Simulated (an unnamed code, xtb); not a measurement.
One start, two levels: C3H9Ga (intended: SMILES CC[CH2][GaH2]), bond Ga4-H12 stretched by 1.4 A.

```xyz
13

C     -1.0331    -0.7034     0.8112
C      0.4727    -0.6929     0.7522
C      1.0322     0.5179     0.0821
Ga     0.3319     0.5734    -1.7992
H     -1.3053    -1.6958     1.2493
H     -1.4626     0.1182     1.3986
H     -1.4748    -0.7472    -0.2223
H      0.7929    -1.5841     0.1851
H      0.8336    -0.6850     1.7977
H      0.8894     1.4607     0.6061
H      2.1278     0.3344    -0.0376
H     -2.4721     1.8437    -1.9243
H      1.2674     1.2599    -2.8987
```
Charge 0, spin multiplicity 1.

With GFN2-xTB in xtb the first stationary point (minimum) lies 253.6 kJ/mol below the start; the intended bonds are there; point group C1.

Question: What does PBE0/def2-TZVP, restricted as run in the unnamed code give from the same start?

Answer: The same connectivity: the first stationary point (minimum) lies 379.5 kJ/mol below the start; the intended bonds are there; point group C1.
Bond lengths (Å): C1–C2 1.520, C1–H5 1.092, C1–H6 1.094, C1–H7 1.096, C2–C3 1.525, C2–H8 1.096, C2–H9 1.097, C3–Ga4 1.977, C3–H10 1.096, C3–H11 1.099, Ga4–H12 1.577, Ga4–H13 1.576; angles (°): C2–C1–H5 111.8, C2–C1–H6 111.0, C2–C1–H7 111.2, H5–C1–H6 107.7, H5–C1–H7 107.3, H6–C1–H7 107.6, C1–C2–C3 112.7, C1–C2–H8 109.2, C1–C2–H9 109.0, C3–C2–H8 109.9, C3–C2–H9 110.0, H8–C2–H9 105.9, C2–C3–Ga4 115.7, C2–C3–H10 110.7 (the first ones only). PBE0: Another start of this set ends 31.31 kJ/mol lower at this level (C[CH2][GaH][CH3]; Cs). Bonds are judged by distance (1.2 times the sum of covalent radii, 1.32 for bridging hydrogen, 1.5 where pieces are held stiffly; atoms across a flat four-ring of two O, N, S or halogen bridges, and doubly bridged s-block atoms, are not joined).
